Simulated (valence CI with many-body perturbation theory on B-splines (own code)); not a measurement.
The numbers below are computed, except where a source is named.
## Level structure of Ds78+

Method: valence CI with perturbative core correlation (CI+MBPT): four valence electrons over a frozen Dirac-Fock core [Ar] 3d10, radial functions for each j: 11 s, 11 p, 10 d, 8 f, 5 g, 2 h, with the one-electron correlation potential Σ1, the two-electron term Σ2, the three-electron term Σ3, Breit, model QED; selected CI, second order for the rest, scaled by the run's own slope (own B-spline code, finite nucleus).

No measured spectrum was set against this ion. As an estimate, large intervals hold to a few tenths of a per cent, small ones and those within an open d or f shell to about a per cent. Among the levels kept, up to 590 cm⁻¹ of a level comes from second order outside the variational space, and about a tenth of that is noise between levels of different J, which matters for small intervals.

Levels 1 to 45 of 175, with energies above the lowest level, (4s^2 4p1/2^2) J=0. "Leading %" is the weight of the configuration and term that name the level; weights of strongly mixed levels are sums over their largest components and can fall short, so below about 35 % the name and the second component can differ from the true leading terms, or belong to a minority configuration. In the jj column 3d3/2^4 stands for four electrons in 3d with j = 3/2.

| No. | Configuration | Term | J | E (× 10³ cm⁻¹) | Leading % | Leading jj | Second component | g |
| --- | --- | --- | --- | --- | --- | --- | --- | --- |
| 1 | 4s2 4p2 | 3P | 0 | 0.00 | 67 | 4s^2 4p1/2^2 (100 %) | 33 % 4s2 4p2 1S |  |
| 2 | 4s2 4p2 | 3P | 1 | 6855.6 | 100 | 4s^2 4p1/2 4p3/2 (100 %) |  | 1.489 |
| 3 | 4s2 4p2 | 1D | 2 | 6910.3 | 66 | 4s^2 4p1/2 4p3/2 (100 %) | 34 % 4s2 4p2 3P | 1.154 |
| 4 | 4s 4p3 | 3P° | 2 | 8506.3 | 49 | 4s 4p1/2^2 4p3/2 (99 %) | 24 % 4s 4p3 5S° | 1.497 |
| 5 | 4s 4p3 | 1P° | 1 | 8698.8 | 30 | 4s 4p1/2^2 4p3/2 (94 %) | 28 % 4s 4p3 3D° | 1.119 |
| 6 | 4s2 4p 4d | 3F° | 2 | 9168.8 | 75 | 4s^2 4p1/2 4d3/2 (100 %) | 20 % 4s2 4p 4d 1D° | 0.750 |
| 7 | 4s2 4p 4d | 3D° | 1 | 9447.7 | 48 | 4s^2 4p1/2 4d3/2 (94 %) | 30 % 4s2 4p 4d 1P° | 0.840 |
| 8 | 4s2 4p 4d | 3P° | 2 | 10570 | 48 | 4s^2 4p1/2 4d5/2 (99 %) | 35 % 4s2 4p 4d 3D° | 1.279 |
| 9 | 4s2 4p 4d | 3F° | 3 | 10590 | 47 | 4s^2 4p1/2 4d5/2 (100 %) | 31 % 4s2 4p 4d 1F° | 1.099 |
| 10 | 4s 4p2 4d | 3D | 1 | 10838 | 48 | 4s 4p1/2^2 4d3/2 (100 %) | 34 % 4s 4p2 4d 5F | 0.471 |
| 11 | 4s 4p2 4d | 3D | 2 | 10898 | 30 | 4s 4p1/2^2 4d3/2 (99 %) | 15 % 4s 4p2 4d 3F | 1.101 |
| 12 | 4s 4p2 4d | 3D | 3 | 12203 | 39 | 4s 4p1/2^2 4d5/2 (98 %) | 16 % 4s 4p2 4d 5D | 1.326 |
| 13 | 4s 4p2 4d | 3D | 2 | 12317 | 26 | 4s 4p1/2^2 4d5/2 (99 %) | 24 % 4s 4p2 4d 3F | 1.040 |
| 14 | 4s2 4p 4f | 3G | 3 | 12999 | 73 | 4s^2 4p1/2 4f5/2 (100 %) | 19 % 4s2 4p 4f 1F | 0.811 |
| 15 | 4s2 4p 4f | 3F | 2 | 13095 | 45 | 4s^2 4p1/2 4f5/2 (99 %) | 32 % 4s2 4p 4f 1D | 0.878 |
| 16 | 4s2 4p 4f | 3D | 3 | 13463 | 53 | 4s^2 4p1/2 4f7/2 (99 %) | 30 % 4s2 4p 4f 3F | 1.192 |
| 17 | 4s2 4p 4f | 3G | 4 | 13470 | 42 | 4s^2 4p1/2 4f7/2 (100 %) | 32 % 4s2 4p 4f 1G | 1.071 |
| 18 | 4s2 4p2 | 3P | 2 | 13819 | 65 | 4s^2 4p3/2^2 (99 %) | 34 % 4s2 4p2 1D | 1.315 |
| 19 | 4s2 4p2 | 1S | 0 | 13943 | 67 | 4s^2 4p3/2^2 (99 %) | 32 % 4s2 4p2 3P |  |
| 20 | 4s 4p2 4f | 3F° | 2 | 14673 | 46 | 4s 4p1/2^2 4f5/2 (100 %) | 31 % 4s 4p2 4f 5G° | 0.647 |
| 21 | 4s 4p2 4f | 3F° | 3 | 14698 | 30 | 4s 4p1/2^2 4f5/2 (99 %) | 14 % 4s 4p2 4f 3G° | 1.048 |
| 22 | 4s 4p2 4f | 3F° | 4 | 15110 | 40 | 4s 4p1/2^2 4f7/2 (100 %) | 17 % 4s 4p2 4f 5D° | 1.243 |
| 23 | 4s 4p2 4f | 3F° | 3 | 15166 | 26 | 4s 4p1/2^2 4f7/2 (99 %) | 23 % 4s 4p2 4f 3G° | 1.013 |
| 24 | 4s 4p3 | 3D° | 2 | 15282 | 49 | 4s 4p1/2 4p3/2^2 (98 %) | 48 % 4s 4p3 5S° | 1.548 |
| 25 | 4s 4p3 | 3D° | 3 | 15420 | 98 | 4s 4p1/2 4p3/2^2 (98 %) |  | 1.314 |
| 26 | 4s 4p3 | 3P° | 0 | 15487 | 95 | 4s 4p1/2 4p3/2^2 (95 %) | 5 % 4s2 4p 4d 3P° |  |
| 27 | 4s 4p3 | 3P° | 1 | 15608 | 36 | 4s 4p1/2 4p3/2^2 (95 %) | 24 % 4s 4p3 3S° | 1.302 |
| 28 | 4s 4p3 | 1D° | 2 | 15616 | 71 | 4s 4p1/2 4p3/2^2 (92 %) | 14 % 4s 4p3 3D° | 1.083 |
| 29 | 4s 4p3 | 3S° | 1 | 15640 | 30 | 4s 4p1/2 4p3/2^2 (99 %) | 30 % 4s 4p3 3P° | 1.326 |
| 30 | 4s2 4p 4d | 3D° | 2 | 16260 | 49 | 4s^2 4p3/2 4d3/2 (91 %) | 20 % 4s2 4p 4d 1D° | 1.049 |
| 31 | 4s2 4p 4d | 3F° | 3 | 16276 | 51 | 4s^2 4p3/2 4d3/2 (98 %) | 38 % 4s2 4p 4d 1F° | 1.065 |
| 32 | 4s2 4p 4d | 3P° | 0 | 16288 | 95 | 4s^2 4p3/2 4d3/2 (95 %) | 5 % 4s 4p3 3P° |  |
| 33 | 4s2 4p 4d | 3P° | 1 | 16289 | 53 | 4s^2 4p3/2 4d3/2 (95 %) | 37 % 4s2 4p 4d 3D° | 1.080 |
| 34 | 4p4 | 3P | 2 | 17253 | 58 | 4p1/2^2 4p3/2^2 (86 %) | 28 % 4p4 1D | 1.302 |
| 35 | 4s2 4p 4d | 3F° | 4 | 17370 | 99 | 4s^2 4p3/2 4d5/2 (99 %) |  | 1.237 |
| 36 | 4p4 | 1S | 0 | 17372 | 54 | 4p1/2^2 4p3/2^2 (83 %) | 28 % 4p4 3P |  |
| 37 | 4s2 4p 4d | 1D° | 2 | 17454 | 44 | 4s^2 4p3/2 4d5/2 (99 %) | 43 % 4s2 4p 4d 3P° | 1.211 |
| 38 | 4s 4p2 4d | 5D | 1 | 17559 | 48 | 4s 4p1/2 4p3/2 4d3/2 (100 %) | 24 % 4s 4p2 4d 5F | 1.096 |
| 39 | 4s 4p2 4d | 5D | 0 | 17564 | 76 | 4s 4p1/2 4p3/2 4d3/2 (91 %) | 12 % 4s 4p2 4d 3P |  |
| 40 | 4s 4p2 4d | 5F | 2 | 17568 | 42 | 4s 4p1/2 4p3/2 4d3/2 (94 %) | 16 % 4s 4p2 4d 3F | 1.061 |
| 41 | 4s2 4p 4d | 3D° | 3 | 17604 | 67 | 4s^2 4p3/2 4d5/2 (98 %) | 31 % 4s2 4p 4d 1F° | 1.214 |
| 42 | 4s 4p2 4d | 5F | 3 | 17608 | 40 | 4s 4p1/2 4p3/2 4d3/2 (99 %) | 35 % 4s 4p2 4d 3F | 1.108 |
| 43 | 4s2 4p 4d | 1P° | 1 | 17656 | 61 | 4s^2 4p3/2 4d5/2 (99 %) | 27 % 4s2 4p 4d 3P° | 1.072 |
| 44 | 4s 4p2 4d | 3G | 4 | 17731 | 33 | 4s 4p1/2 4p3/2 4d3/2 (98 %) | 21 % 4s 4p2 4d 1G | 1.134 |
| 45 | 4s 4p2 4d | 3F | 2 | 17830 | 61 | 4s 4p1/2 4p3/2 4d3/2 (96 %) | 11 % 4s 4p2 4d 3P | 0.926 |

The ionisation energy to 4s2 4p 2P°_1/2 of the next ion comes out as 7237.3 eV (NIST: 7230 ± 120 eV (theoretical)). All 175 levels together are meant to be complete up to 23214 × 10³ cm⁻¹.

Run time: the calculation behind this took 2.2 min of wall time on one thread of Arm Neoverse V2. The host was shared, so the time is rough.
